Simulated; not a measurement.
CH$_{7}$BSSi, SMILES `B[SiH](C)S` at its PBE0-D4/def2-TZVP geometry, where that method's forces vanish. Charge 0, multiplicity 1.

```json
{"atom": "B1", "x (Å)": "1.9180", "y (Å)": "0.2460", "z (Å)": "-0.5257"}
{"atom": "Si2", "x (Å)": "0.1750", "y (Å)": "0.0791", "z (Å)": "0.4574"}
{"atom": "C3", "x (Å)": "-1.3375", "y (Å)": "0.3182", "z (Å)": "-0.6222"}
{"atom": "S4", "x (Å)": "0.1539", "y (Å)": "-1.8464", "z (Å)": "1.4117"}
{"atom": "H5", "x (Å)": "2.8508", "y (Å)": "-0.4711", "z (Å)": "-0.3149"}
{"atom": "H6", "x (Å)": "2.0631", "y (Å)": "1.1169", "z (Å)": "-1.3347"}
{"atom": "H7", "x (Å)": "0.1864", "y (Å)": "1.1568", "z (Å)": "1.4963"}
{"atom": "H8", "x (Å)": "-1.3808", "y (Å)": "-0.4402", "z (Å)": "-1.4064"}
{"atom": "H9", "x (Å)": "-2.2523", "y (Å)": "0.2468", "z (Å)": "-0.0295"}
{"atom": "H10", "x (Å)": "-1.3112", "y (Å)": "1.3049", "z (Å)": "-1.0925"}
{"atom": "H11", "x (Å)": "-1.0655", "y (Å)": "-1.7111", "z (Å)": "1.9607"}
```

**Question.** For each bond, give half the difference of the two atoms' forces along it (eV/Å; positive pushes the atoms apart) under PBE-D4, r2SCAN-D4, B3LYP-D4, ωB97M-V in def2-TZVPP. (An estimate is asked.)

**Answer.** Computed: 
| bond | length (Å) | PBE-D4 | r2SCAN-D4 | B3LYP-D4 | ωB97M-V |
| --- | --- | --- | --- | --- | --- |
| B1–Si2 | 2.008 | -0.14 | -0.03 | 0.02 | 0.06 |
| B1–H5 | 1.195 | 0.09 | -0.02 | -0.10 | -0.11 |
| B1–H6 | 1.197 | 0.09 | -0.02 | -0.10 | -0.12 |
| Si2–C3 | 1.874 | 0.04 | 0.03 | 0.10 | 0.02 |
| Si2–S4 | 2.149 | 0.11 | 0.05 | 0.17 | 0.08 |
| Si2–H7 | 1.497 | 0.13 | 0.00 | -0.13 | -0.16 |
| C3–H8 | 1.092 | 0.11 | -0.01 | -0.04 | -0.04 |
| C3–H9 | 1.092 | 0.10 | -0.01 | -0.04 | -0.04 |
| C3–H10 | 1.093 | 0.09 | -0.02 | -0.05 | -0.04 |
| S4–H11 | 1.344 | 0.25 | 0.01 | -0.03 | -0.09 |

B3LYP here is the variant with VWN-RPA as its local correlation; programs differ in this.

Wall-clock times of runs on this molecule (11 atoms): PBE-D4/def2-TZVPP single point, 7 s; PBE0-D4/def2-TZVPP single point, 8.5 s; r2SCAN-D4/def2-TZVPP single point, 13 s; B97M-V/def2-TZVPP single point, 23 s; PBE0-D4/def2-TZVP relaxation, 1.8 min; PBE0-D4/def2-TZVP vibrational analysis, 5.8 min. They ran on 2 threads of Arm Neoverse N1. The hosts were shared, and the program was a development build.
